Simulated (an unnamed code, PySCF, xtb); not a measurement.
Energy difference R1 → P1, each structure at its B3LYP-D3(BJ)/def2-TZVP stationary point, reached from a drawn start; harmonic modes at that level show minima.
P1, C6H4O2 (SMILES O=C1C=CC=CC1=O) (charge 0, multiplicity 1):
```json
[
 {"atom": "O", "x (Å)": "1.5541", "y (Å)": "2.0960", "z (Å)": "0.5682"},
 {"atom": "C", "x (Å)": "0.8294", "y (Å)": "1.1621", "z (Å)": "0.3149"},
 {"atom": "C", "x (Å)": "-0.6368", "y (Å)": "1.2592", "z (Å)": "0.3351"},
 {"atom": "C", "x (Å)": "-1.3961", "y (Å)": "0.1911", "z (Å)": "0.0457"},
 {"atom": "C", "x (Å)": "-0.8229", "y (Å)": "-1.1049", "z (Å)": "-0.2995"},
 {"atom": "C", "x (Å)": "0.5017", "y (Å)": "-1.3149", "z (Å)": "-0.3506"},
 {"atom": "C", "x (Å)": "1.4434", "y (Å)": "-0.2262", "z (Å)": "-0.0549"},
 {"atom": "O", "x (Å)": "2.6436", "y (Å)": "-0.3674", "z (Å)": "-0.0881"},
 {"atom": "H", "x (Å)": "-1.0601", "y (Å)": "2.2216", "z (Å)": "0.5915"},
 {"atom": "H", "x (Å)": "-2.4761", "y (Å)": "0.2727", "z (Å)": "0.0633"},
 {"atom": "H", "x (Å)": "-1.5091", "y (Å)": "-1.9138", "z (Å)": "-0.5192"},
 {"atom": "H", "x (Å)": "0.9289", "y (Å)": "-2.2756", "z (Å)": "-0.6065"}
]
```
R1, C6H4O2 (SMILES O=C1C=CC(=O)C=C1) (charge 0, multiplicity 1):
```tsv
atom	x (Å)	y (Å)	z (Å)
O	2.6039	0.5186	-0.0377
C	1.4099	0.2808	-0.0204
C	0.4086	1.3702	0.0413
C	-0.9010	1.1094	0.0603
C	-1.4099	-0.2808	0.0204
O	-2.6039	-0.5186	0.0377
C	-0.4086	-1.3702	-0.0413
C	0.9010	-1.1094	-0.0603
H	0.8059	2.3770	0.0695
H	-1.6527	1.8873	0.1051
H	-0.8059	-2.3770	-0.0695
H	1.6527	-1.8873	-0.1051
```

```json
[
 {"level": "GFN1-xTB", "reaction energy (meV)": "280.4", "minus MP2/CBS(cc-pVTZ, cc-pVQZ) + ΔCCSD(T)/cc-pVTZ": "-61.9"},
 {"level": "HF/cc-pVTZ", "reaction energy (meV)": "429.0", "minus MP2/CBS(cc-pVTZ, cc-pVQZ) + ΔCCSD(T)/cc-pVTZ": "86.7"},
 {"level": "SVWN5/def2-TZVPP", "reaction energy (meV)": "335.0", "minus MP2/CBS(cc-pVTZ, cc-pVQZ) + ΔCCSD(T)/cc-pVTZ": "-7.3"},
 {"level": "PBE-D4/def2-TZVPP", "reaction energy (meV)": "313.2", "minus MP2/CBS(cc-pVTZ, cc-pVQZ) + ΔCCSD(T)/cc-pVTZ": "-29.1"},
 {"level": "BLYP-D4/def2-TZVPP", "reaction energy (meV)": "311.6", "minus MP2/CBS(cc-pVTZ, cc-pVQZ) + ΔCCSD(T)/cc-pVTZ": "-30.7"},
 {"level": "revPBE/def2-TZVPP", "reaction energy (meV)": "307.7", "minus MP2/CBS(cc-pVTZ, cc-pVQZ) + ΔCCSD(T)/cc-pVTZ": "-34.6"},
 {"level": "revPBE-D4/def2-TZVPP", "reaction energy (meV)": "305.0", "minus MP2/CBS(cc-pVTZ, cc-pVQZ) + ΔCCSD(T)/cc-pVTZ": "-37.3"},
 {"level": "B3LYP/def2-TZVPP", "reaction energy (meV)": "337.4", "minus MP2/CBS(cc-pVTZ, cc-pVQZ) + ΔCCSD(T)/cc-pVTZ": "-4.9"},
 {"level": "B3LYP-D3(BJ)/def2-TZVPP", "reaction energy (meV)": "337.9", "minus MP2/CBS(cc-pVTZ, cc-pVQZ) + ΔCCSD(T)/cc-pVTZ": "-4.5"},
 {"level": "PBE0-D4/def2-TZVPP", "reaction energy (meV)": "338.9", "minus MP2/CBS(cc-pVTZ, cc-pVQZ) + ΔCCSD(T)/cc-pVTZ": "-3.4"},
 {"level": "wB97X-V/def2-TZVPP", "reaction energy (meV)": "327.1", "minus MP2/CBS(cc-pVTZ, cc-pVQZ) + ΔCCSD(T)/cc-pVTZ": "-15.3"},
 {"level": "B2PLYP-D3(BJ)/def2-TZVPP", "reaction energy (meV)": "341.8", "minus MP2/CBS(cc-pVTZ, cc-pVQZ) + ΔCCSD(T)/cc-pVTZ": "-0.5"},
 {"level": "MP2/cc-pVDZ", "reaction energy (meV)": "295.2", "minus MP2/CBS(cc-pVTZ, cc-pVQZ) + ΔCCSD(T)/cc-pVTZ": "-47.1"},
 {"level": "MP2/cc-pVTZ", "reaction energy (meV)": "333.4", "minus MP2/CBS(cc-pVTZ, cc-pVQZ) + ΔCCSD(T)/cc-pVTZ": "-8.9"},
 {"level": "MP2/cc-pVQZ", "reaction energy (meV)": "339.7", "minus MP2/CBS(cc-pVTZ, cc-pVQZ) + ΔCCSD(T)/cc-pVTZ": "-2.6"},
 {"level": "MP2/CBS(cc-pVTZ, cc-pVQZ)", "reaction energy (meV)": "341.3", "minus MP2/CBS(cc-pVTZ, cc-pVQZ) + ΔCCSD(T)/cc-pVTZ": "-1.1"},
 {"level": "SCS-MP2/cc-pVQZ", "reaction energy (meV)": "348.4", "minus MP2/CBS(cc-pVTZ, cc-pVQZ) + ΔCCSD(T)/cc-pVTZ": "6.0"},
 {"level": "CCSD/cc-pVDZ", "reaction energy (meV)": "308.6", "minus MP2/CBS(cc-pVTZ, cc-pVQZ) + ΔCCSD(T)/cc-pVTZ": "-33.7"},
 {"level": "CCSD(T)/cc-pVTZ", "reaction energy (meV)": "334.5", "minus MP2/CBS(cc-pVTZ, cc-pVQZ) + ΔCCSD(T)/cc-pVTZ": "-7.8"},
 {"level": "MP2/CBS(cc-pVTZ, cc-pVQZ) + ΔCCSD(T)/cc-pVTZ", "reaction energy (meV)": "342.3", "minus MP2/CBS(cc-pVTZ, cc-pVQZ) + ΔCCSD(T)/cc-pVTZ": "0.0"}
]
```

 The comparison column counts from a level with limits of its own.

P less R. No zero-point or thermal terms.

Frozen-core correlation throughout. CBS: X⁻³ extrapolation of the correlation energy, Hartree–Fock from the larger set.

Codes used: unnamed code; PySCF for the D3/D4 terms; xtb for the GFN methods. No computed number here is a measurement.
